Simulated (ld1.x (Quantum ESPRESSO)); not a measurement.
Pseudopotential generation for Ir: PAW, PBE, scalar-relativistic.

Ir, PAW, made with ld1.x (Quantum ESPRESSO) 7.5 (PBE, scalar-relativistic). Core [Kr] 4d10 4f14, reference 5s2 5p6 5d6 6s0 6p0 (charge +3). Waves: 5s (bound): rcut 1.55, rcutus 1.70 bohr; 6s (bound, empty): rcut 1.55, rcutus 1.70 bohr; 5p (bound): rcut 1.45, rcutus 1.75 bohr; 6p (bound, empty): rcut 1.45, rcutus 1.75 bohr; 5d (bound): rcut 1.60, rcutus 1.95 bohr; 5d channel at 1 Ry: rcut 1.60, rcutus 1.95 bohr; 5f channel at -0.15 Ry: rcut 1.35, rcutus 1.80 bohr; 5f channel at 2.5 Ry: rcut 1.35, rcutus 1.80 bohr. Local part: all-electron potential smoothed inside 1.30 bohr (lloc = -1). Core correction: Bessel-smoothed model core inside 1.75 bohr. Augmentation charge: PSQ, radius 1.00 bohr.

(1) Is a potential produced?

Answers

(1) No. ld1.x (Quantum ESPRESSO) 7.5 stopped with "find_q: problem finding q": no Bessel wave vectors were found for the pseudised augmentation function at its matching radius.

Run time: the calculation behind this lasted 0.21 s of wall time on one thread (processor not recorded).
